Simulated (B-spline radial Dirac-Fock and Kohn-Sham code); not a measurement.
Binding energies of Sg⁶⁺ at several levels of theory

System: Sg⁶⁺, [Rn] 5f14 (predicted ground configuration).

The density-functional columns are spherical, spin-unpolarised Dirac-Kohn-Sham results without Breit or QED terms: −ε is minus the orbital energy of the initial state and ΔSCF the difference of two total energies. The reference in the last column comes from Dirac-Fock (average of configuration) total-energy differences with a finite nucleus, the Breit interaction including its frequency dependence, and self-energy and vacuum-polarisation corrections. All numbers are from an atomic code on a B-spline grid, in eV; a selection of levels is shown. The Kohn-Sham columns are given as differences from the reference. For the 1s level of heavy atoms much of the gap between ΔSCF and the reference is the Breit and QED part, -1228.8 eV here; for other levels the error of the functional can be larger.

```tsv
level	PBE −ε − DF	PBE ΔSCF − DF	LDA −ε − DF	LDA ΔSCF − DF	Dirac-Fock
K	+370.1	+1371.0	+253.7	+1249.9	164816.1
L1	-157.3	+39.9	-178.3	+19.2	32898.7
L2	-55.8	+210.6	-67.4	+199.0	31866.4
L3	-157.4	+25.4	-160.5	+22.6	23997.2
M1	-129.9	-69.9	-135.6	-75.4	8807.8
M2	-99.0	-32.7	-101.7	-35.3	8331.4
M3	-109.6	-56.9	-110.2	-57.3	6439.4
M4	-83.7	-19.3	-83.4	-19.0	5715.3
M5	-88.9	-28.5	-88.5	-28.1	5373.6
N1	-81.4	-54.7	-83.7	-56.9	2524.6
N2	-68.9	-41.8	-69.9	-42.7	2299.0
N3	-67.9	-44.5	-68.5	-45.0	1768.2
N4	-52.1	-28.0	-52.0	-27.9	1418.6
N5	-51.8	-28.6	-51.7	-28.4	1328.0
N6	-30.2	-5.1	-29.6	-4.5	867.0
N7	-30.8	-6.2	-30.2	-5.6	841.7
O1	-36.8	-22.3	-36.4	-21.8	681.0
O2	-30.7	-16.3	-29.9	-15.6	583.0
O3	-32.9	-19.9	-33.1	-20.0	441.0
O4	-22.9	-10.3	-22.7	-10.2	296.9
O5	-22.9	-10.6	-22.8	-10.5	275.9
O6	-8.6	+2.3	-8.3	+2.6	109.0
O7	-8.8	+2.0	-8.5	+2.3	105.3
P1	-13.4	-3.9	-12.9	-3.4	171.9
P2	-8.4	+0.6	-7.9	+1.2	136.7
P3	-6.9	+1.1	-6.4	+1.6	108.3
```

Values without a named source are computed, but for edge energies of neutral atoms, which are taken from tables.
